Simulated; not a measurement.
Geometry optimisation, RKS B3LYP-D4/def2-SVP.

The input (input.yaml):

```yaml
crystal:
  periodic: [false, false, false]
  atoms:
    - { symbol: C, position_ang: [-0.89702, 2.07198, -1.01852] }
    - { symbol: Si, position_ang: [0.22207, 0.88649, 0.02771] }
    - { symbol: Si, position_ang: [1.5058, -0.36866, 1.25185] }
    - { symbol: C, position_ang: [0.74025, -2.12814, 0.902] }
    - { symbol: H, position_ang: [-0.8289, 1.89868, -2.09625] }
    - { symbol: H, position_ang: [-1.95523, 2.01587, -0.74824] }
    - { symbol: H, position_ang: [-0.57405, 3.09985, -0.8381] }
    - { symbol: H, position_ang: [2.54873, -0.71694, 2.18169] }
    - { symbol: H, position_ang: [-0.32587, -2.16666, 1.11601] }
    - { symbol: H, position_ang: [0.88844, -2.43866, -0.13012] }
basis:
  gaussian: { orbitals: def2-SVP }
hamiltonian:
  xc: b3lyp
  dispersion: d4
relax:
  f_tol: 0.02
  max_steps: 50
```

Command:

```bash
$ dft run input.yaml --threads 2 --pin off --max-ram 3072MiB --backend cpu --events-out ev --progress --plain --runs-dir out
```

Q: Where does it end, and by what steps?

A: It converged. After 31 steps the energy has fallen by 3.396 eV; H8 moved furthest, 2.07 Å. Joined: Si2–C4.

```
step  energy less start (eV)  largest force component (eV/Å)  accepted
   0                  0.0000                           2.732       yes
   2                 -1.2354                           1.960       yes
   4                 -1.9890                           1.435       yes
   6                 -2.5948                           1.474       yes
   8                 -2.8020                           1.090       yes
  10                 -2.8843                           0.587       yes
  12                 -2.9264                           0.153       yes
  14                 -2.9479                           0.369       yes
  16                 -2.9775                           0.590       yes
  18                 -3.0502                           0.430       yes
  20                 -3.1473                           0.255       yes
  22                 -3.2714                           0.285       yes
  24                 -3.3591                           0.286       yes
  26                 -3.3619                           0.653        no
  28                 -3.3731                           0.407        no
  30                 -3.3954                           0.021       yes
  31                 -3.3956                           0.014       yes
```

```xyz
10
Properties=species:S:1:pos:R:3
C -0.469 1.604 -0.755
Si 0.022 0.464 0.668
Si 1.565 -0.644 1.876
C 0.180 -1.370 0.549
H -0.063 1.222 -1.705
H -1.568 1.621 -0.836
H -0.116 2.633 -0.589
H 1.811 0.490 0.669
H -0.586 -1.938 1.095
H 0.549 -1.928 -0.325
```

Time of the run: 64 s on 2 threads of Arm Neoverse V1, on a shared host, peak memory 0.18 GiB.
